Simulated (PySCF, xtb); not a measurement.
In(H)3(OMe2) (C₂H₉InO), SMILES COC.[InH3] (of its parts, which are bonded in the computed structure), neutral, multiplicity 1.

Harmonic wavenumbers (cm⁻¹) from GFN2-xTB (xtb) at its own minimum, in rising order: 23, 75, 118, 152, 212, 258, 328, 344, 420, 564, 644, 650, 934, 1067, 1116, 1125, 1147, 1216, 1396, 1402, 1449, 1456, 1467, 1475, 1512, 1627, 1643, 2920, 2923, 2931, 2934, 2986, 3005.

Problem. What does PBE-D3(BJ)/def2-SVP (PySCF) give at its own minimum? (Estimate from the structure and the level; the computed values follow.)

Solution. 57, 81, 139, 172, 210, 253, 349, 353, 418, 582, 583, 614, 922, 1086, 1119, 1156, 1157, 1223, 1393, 1405, 1410, 1417, 1419, 1442, 1683, 1699, 1700, 2930, 2937, 3009, 3016, 3092, 3093. Paired by order, the mean absolute difference is 35 cm⁻¹ and the zero-point energies are 59.4 and 60.2 kcal/mol.
